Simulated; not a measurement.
The numbers below are computed, except where a source is named.
All-electron atom: the dubnium ion Db4+ in [Rn] 5f14 6d1 (the NIST ground configuration). Code: a radial shooting solver on a logarithmic mesh with Libxc functionals. Model: Dirac Kohn-Sham, PBE, spin-unpolarised, spherical densities, finite nucleus; open shells fill j = l - 1/2 first; Fermi nuclear charge, rms radius 5.96 fm (estimated from 0.836 A^(1/3) + 0.57 fm).

Normalised radial functions P(r) = r R(r) (large component), r in bohr:

```
   r/bohr * 5f7/2 (the largest magnitude, 1.13, reaches the edge; | marks zero)
 0.001602                             *
 0.002171                             *
 0.002919                             *
 0.003956                             *
 0.005361                             *
 0.007265                             *
 0.009768                             *
  0.01324                             *
  0.01794                             *
  0.02432                             *
  0.03269                             *
  0.04431                             |*
  0.06005                             | *
  0.08138                             |    *
   0.1094                             |        *
   0.1483                             |            *
    0.201                             |              *
   0.2724                             |        *
   0.3662                         *   |
   0.4963          *                  |
   0.6726  *                          |
   0.9115    *                        |
    1.226            *                |
    1.661                    *        |
    2.251                         *   |
    3.051                            *|
    4.102                             *
    5.559                             *
```

5f7/2: eigenvalue -60.934 eV, 1 radial node at r = 0.341 bohr, <r> = 0.906 bohr, 90 % of the charge inside 1.41 bohr.

Timing: the run behind this took 0.22 s (wall time) on one thread (processor not recorded).
